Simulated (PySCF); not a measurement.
Atom-mapped SMILES (the numbers label the heavy atoms): `[NH2:1][NH:2][GeH3:3]` (H(Xn): hydrogen on atom n).

Equivalent nuclei averaged, no relativistic terms, in vacuum, one conformer. Shieldings: GIAO PBE0/pcSseg-1; PBE0-D3(BJ)/def2-SVP geometry; PySCF 2.14.0 with density-fitted response routines.

Referencing at the same level of theory: 1H vs TMS; 15N vs NH3; GeMe4 for 73Ge.

```csv
atoms,nucleus,count,δ (ppm)
N2,15N,1,43.2
H(N1),1H,2,2.22
N1,15N,1,?
Ge3,73Ge,1,-137
H(Ge3),1H,3,?
H(N2),1H,1,1.66
```

Fill in the missing shifts.

Answers


- H(Ge3): 4.53 ppm, hydrogen on a germanium bonded to N
- N1: 72.0 ppm, nitrogen bonded to O or N

Relativistic effects, spin–orbit coupling among them, are left out; they matter for Ge and for the light atoms bonded to it. OH and NH positions are those of a molecule without intermolecular hydrogen bonds; in solution they move with solvent, concentration and temperature, and exchange usually removes their couplings. Experimental scales use liquid or dissolved standards, which lie at an offset from isolated NH3 (liquid NH3: subtract about 20 ppm).

Cost: the PBE0/pcSseg-1 NMR shielding run behind this (9 atoms in its input) took 5.6 s of wall time on one thread of Arm Neoverse V2, with a peak memory of 0.48 GiB. The host was shared, so the time is rough.
